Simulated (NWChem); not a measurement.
```csv
,SMILES,formula,geometry optimised at
A,C(#N)/C=C/F,C3H2FN,PBE0/def2-SVP
B,O=[CH][GeH2][Cl],CH3ClGeO,PBE0/def2-SVP
C,[F][Sn]([F])([Cl])[Cl],SnCl2F2,PBE-D3(BJ)/def2-SVP
D,[NH2][Hf]([F])=[S],HfNH2SF,PBE0/def2-SVP
```

Rank by dipole moment, lowest first, as NWChem gives it at M05-2X/def2-SVP; def2 core potentials past Kr. Flexible species stand in one conformer each, which need not be the lowest.

B (0.47 D), C (1.63 D), A (2.78 D), D (5.95 D)
